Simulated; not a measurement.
Species: the americium ion Am25+. Configuration: [Xe] 4f14 5d2. Method: Dirac Kohn-Sham, PBE, spin-unpolarised, spherical densities, finite nucleus; open shells fill j = l - 1/2 first; Fermi nuclear charge, rms radius 5.9048 fm; computed with a radial shooting solver on a logarithmic mesh with Libxc functionals.

Radial electron density D(r) = 4 pi r^2 rho(r):

| r (bohr) | D(r) (e/bohr) |
|---|---|
| 0.0006898 | 16.82 |
| 0.0007903 | 20.14 |
| 0.0008982 | 23.80 |
| 0.001029 | 28.31 |
| 0.001179 | 33.54 |
| 0.00134 | 39.18 |
| 0.001535 | 45.99 |
| 0.001745 | 53.20 |
| 0.001999 | 61.72 |
| 0.002272 | 70.51 |
| 0.002603 | 80.59 |
| 0.002982 | 91.26 |
| 0.003389 | 101.6 |
| 0.003883 | 112.6 |
| 0.004413 | 122.6 |
| 0.005056 | 132.2 |
| 0.005793 | 140.3 |
| 0.006584 | 146.0 |
| 0.007543 | 149.5 |
| 0.008573 | 150.1 |
| 0.009822 | 148.1 |
| 0.01125 | 143.8 |
| 0.01279 | 138.8 |
| 0.01465 | 133.8 |
| 0.01665 | 131.3 |
| 0.01908 | 132.4 |
| 0.02169 | 138.1 |
| 0.02484 | 148.9 |
| 0.02846 | 162.6 |
| 0.03235 | 175.0 |
| 0.03706 | 183.7 |
| 0.04212 | 184.5 |
| 0.04826 | 177.1 |
| 0.05529 | 164.2 |
| 0.06284 | 153.0 |
| 0.072 | 148.9 |
| 0.08183 | 155.1 |
| 0.09375 | 168.7 |
| 0.1066 | 179.3 |
| 0.1221 | 177.9 |
| 0.1399 | 160.4 |
| 0.159 | 136.3 |
| 0.1821 | 116.6 |
| 0.207 | 112.8 |
| 0.2371 | 121.6 |
| 0.2717 | 129.7 |
| 0.3088 | 124.4 |
| 0.3538 | 103.4 |
| 0.4021 | 77.57 |
| 0.4606 | 54.64 |
| 0.5278 | 40.69 |
| 0.5998 | 32.80 |
| 0.6872 | 25.09 |
| 0.781 | 16.97 |
| 0.8948 | 9.052 |
| 1.017 | 3.965 |
| 1.165 | 1.252 |
| 1.335 | 0.2876 |
| 1.517 | 0.05200 |
| 1.738 | 0.005741 |
| 1.976 | 0.0004806 |

D(r) has 4 maxima, at r = 0.00830, 0.0402, 0.113, 0.278 bohr, and minima at 0.0172, 0.0709, 0.200 bohr, inside which lie 2.08, 10.85, 30.31 electrons.

The run behind this took 0.14 s of wall time on one thread (processor not recorded).
